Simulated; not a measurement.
Reactions of C2H8BClSi, SMILES `C[SiH2]BCCl`.

Computed with an electronic-structure code on PBE0-D4/def2-TZVP structures; ΔE is electronic, products minus reactants. CBS: MP2 limit from def2 TZ/QZ plus the TZ coupled-cluster correction, frozen cores. This one scheme is used for every species. Double bonds are as drawn, so ΔE can hold a change between cis and trans. DFT in def2-TZVPP. One conformer a species, not always the lowest. Close contacts that the SMILES don't draw, and that count in the energies: Cl···B 2.17 Å in `C[SiH2]BCCl`; Cl···B 2.18 Å in `[AlH2][BH]CCl`; Cl···B 2.14 Å in `S[SiH2]BCCl`.

```tsv
reaction	CCSD/CBS(def2) (kcal/mol)	B2PLYP (kcal/mol)	PBE-D4 (kcal/mol)	ωB97X-V (kcal/mol)	CCSD(T)/CBS(def2) (kcal/mol)
`C[SiH2]BCCl` + `F/C=[C](\F)[AlH2]` → `[AlH2][BH]CCl` + `C[SiH2]/C(F)=C\F`	8.3	8.3	8.7	8.1	8.6
`C[SiH2]BCCl` + `C#CS` → `C#CSB[SiH2]C` + `CCl`	-12.1	-13.6	-18.4	-13.9	-14.9
`C[SiH2]BCCl` + H₂S → `S[SiH2]BCCl` + CH₄	-17.0	-17.4	-18.3	-17.1	-17.5
`C[SiH2]BCCl` + H₂ → `CCl` + `B[SiH2]C`	-2.4	-2.2	3.6	-1.3	0.3
`C[SiH2]BCCl` + `[AlH3]` → `[AlH2][BH]CCl` + `C[SiH3]`	2.6	2.1	2.5	3.0	2.9
```

Largest T1 diagnostic: 0.013, for `C#CSB[SiH2]C`.

Wall times of runs on species here (2 to 13 atoms): PBE0-D4/def2-TZVPP single point (14 runs), 0.05 to 6 s each; CCSD(T)/def2-TZVPP single point (14 runs), 0.1 s to 9.4 min each. They ran on 2 to 4 threads of various Arm Neoverse and Intel Xeon processors (where recorded). Some hosts were shared, so the times are rough. The program was a development build.
